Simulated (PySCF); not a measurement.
Job file and geometry (Å, from PBE0-D3(BJ)/def2-SVP) of an NMR shielding run on cis-Zr(NCMe)2Cl4 (CC#[N]->[Zr]([Cl])([Cl])([Cl])([Cl])<-[N]#CC, C4H6Cl4N2Zr), GIAO PBE0/pcSseg-1 Zr:def2-TZVP NMR shielding, core potentials past Kr, else non-relativistic, gas phase in PySCF 2.14.0, density-fitted response routines; density fitting, a coarse starting grid and PySCF grid level 2 are the driver's defaults:

```
$ OMP_NUM_THREADS=1 python probes_run.py task.json out

{"job": {"kind": "nmr", "xc": "PBE0", "basis": {"default": "pcSseg-1", "Zr": "def2-TZVP"}}, "charge": 0, "multiplicity": 1}
Zr    -1.482548     0.193160    -1.506226
N     -1.376017     0.005902     0.859722
C     -1.455624    -0.062817     2.006418
C     -1.582627    -0.138218     3.444354
H     -2.647940    -0.141120     3.716540
H     -1.090283     0.728469     3.907842
H     -1.113146    -1.060690     3.814273
Cl    -1.197943     0.363246    -3.843469
N      0.880544     0.009950    -1.370165
C      2.029531    -0.046871    -1.420578
C      3.471082    -0.106446    -1.508689
H      3.772462    -0.098759    -2.566086
H      3.837922    -1.028204    -1.035424
H      3.911463     0.761678    -0.997954
Cl    -3.822172     0.361761    -1.237632
Cl    -0.898402     2.453219    -0.915533
Cl    -1.264861    -2.194840    -1.287133
```

Question: What does the program print?

Answer: 
```
coarse grid: 79264 points
cycle   1  E = -2151.6665758839  dE = -3.654e+00  |g| = 2.015e+00  |ddm| = 5.703e+00
cycle   2  E = -2149.5491894699  dE =  2.117e+00  |g| = 3.428e+00  |ddm| = 5.215e+00
cycle   3  E = -2152.4815794873  dE = -2.932e+00  |g| = 9.556e-01  |ddm| = 3.731e+00
cycle   4  E = -2152.6546141990  dE = -1.730e-01  |g| = 3.989e-01  |ddm| = 9.929e-01
cycle   5  E = -2152.6920790235  dE = -3.746e-02  |g| = 8.433e-02  |ddm| = 3.737e-01
cycle   6  E = -2152.6935368054  dE = -1.458e-03  |g| = 1.363e-02  |ddm| = 9.044e-02
cycle   7  E = -2152.6935726756  dE = -3.587e-05  |g| = 5.354e-03  |ddm| = 1.449e-02
cycle   8  E = -2152.6935795950  dE = -6.919e-06  |g| = 1.287e-03  |ddm| = 4.853e-03
final grid: 160440 points
cycle   9  E = -2152.6934742511  dE =  1.295e-06  |g| = 2.850e-03  |ddm| = 3.319e-03
cycle  10  E = -2152.6934643104  dE =  9.941e-06  |g| = 7.307e-03  |ddm| = 6.244e-03
cycle  11  E = -2152.6934760067  dE = -1.170e-05  |g| = 3.530e-04  |ddm| = 4.618e-03
cycle  12  E = -2152.6934760370  dE = -3.034e-08  |g| = 3.845e-05  |ddm| = 3.233e-04
cycle  13  E = -2152.6934760373  dE = -2.551e-10  |g| = 1.948e-05  |ddm| = 3.513e-05
converged SCF energy = -2152.6934760373

GIAO shielding tensors (ppm)
atom      isotropic    diamagn.    paramagn.     s11        s22        s33       span
  0 Zr         nan         nan         nan        nan        nan        nan        nan
  1 N        6.312     338.652    -332.340   -159.411   -145.196    323.543    482.954
  2 C       55.815     274.083    -218.268    -48.137    -43.169    258.750    306.887
  3 C      182.724     249.771     -67.047    174.180    174.670    199.321     25.141
  4 H       28.980      24.474       4.507     24.015     27.076     35.849     11.834
  5 H       29.160      28.273       0.887     24.258     27.235     35.987     11.729
  6 H       29.193      28.387       0.806     24.300     27.207     36.071     11.771
  7 Cl     366.347    1148.457    -782.110     36.997    138.058    923.985    886.987
  8 N        6.397     338.628    -332.230   -159.379   -145.021    323.593    482.972
  9 C       55.790     274.120    -218.331    -48.101    -43.152    258.622    306.723
 10 C      182.728     249.773     -67.045    174.163    174.701    199.320     25.157
 11 H       28.984      24.442       4.543     24.022     27.059     35.872     11.849
 12 H       29.192      28.389       0.803     24.301     27.203     36.072     11.771
 13 H       29.155      28.333       0.822     24.254     27.249     35.962     11.708
 14 Cl     367.312    1148.471    -781.159     40.101    138.448    923.388    883.286
 15 Cl     501.525    1150.634    -649.109    278.505    339.654    886.415    607.910
 16 Cl     500.590    1150.410    -649.820    274.333    336.599    890.837    616.505
```

Zr is described by an effective core potential, so it has no shielding of its own here; spin–orbit effects on the atoms bonded to it, which can be large, are absent, and the values of these neighbours are rough.

Size and cost of the density-fitted run: 268 basis functions, 5.1 min wall time on 1 thread of an Intel Xeon, shared host; peak memory 1.6 GiB.
